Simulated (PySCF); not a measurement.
Structure with atom numbers: `[CH3:1][Se:2][CH2:3][CH2:4][S:5][SiH3:6]` (H(Xn): hydrogen on atom n).

Geometry: PBE0-D3(BJ)/def2-SVP; GIAO shifts from PySCF, gas phase, non-relativistic, averaged over equivalent atoms.

At PBE0/pcSseg-1 (190 basis functions, 24 s wall time on 1 thread of an Arm Neoverse V2, shared host):
```json
{"atoms": "C3", "δ (ppm)": "31.9"}
{"atoms": "C4", "δ (ppm)": "31.0"}
{"atoms": "C1", "δ (ppm)": "10.6"}
{"atoms": "Se2", "δ (ppm)": "32.9"}
{"atoms": "S5", "δ (ppm)": "-191.8"}
{"atoms": "Si6", "δ (ppm)": "-51.2"}
{"atoms": "H(Si6)", "δ (ppm)": "4.51"}
{"atoms": "H(C4)", "δ (ppm)": "2.61"}
{"atoms": "H(C3)", "δ (ppm)": "2.38"}
{"atoms": "H(C1)", "δ (ppm)": "1.73"}
```

Chemical shifts δ = σref − σ; TMS for 13C (σ = 184.41 ppm), 29Si (σ = 351.99 ppm), 1H (σ = 31.27 ppm); 77Se (σ = 1769.71 ppm) vs Me2Se; CS2 for 33S (σ = 495.66 ppm), all at this level.

Q: Estimate the result of repeating the calculation with wB97X-D/pcSseg-1.

A: 
```
 atoms  δ at wB97X-D/pcSseg-1  change
    C3                   30.2    -1.7
    C4                   29.7    -1.3
    C1                    9.9    -0.7
   Se2                   41.2    +8.3
    S5                 -195.4    -3.6
   Si6                  -49.8    +1.4
H(Si6)                   4.46   -0.05
 H(C4)                   2.49   -0.12
 H(C3)                   2.23   -0.15
 H(C1)                   1.67   -0.06
```

Shifts are taken against calculated references (same method and geometry level): 13C (σref 184.54) and 29Si (σref 352.93) and 1H (σref 31.38) vs TMS; 77Se (σref 1763.06) vs Me2Se; 33S (σref 493.71) vs CS2.

The largest change is at Se2 (selenium bonded to 2 C). Cost: 190 basis functions, 30 s wall time on 1 thread of an Arm Neoverse V2, shared host. The order of the carbon signals is the same at both levels.

Relativistic effects, spin–orbit coupling among them, are left out; they matter for Se and for the light atoms bonded to it.
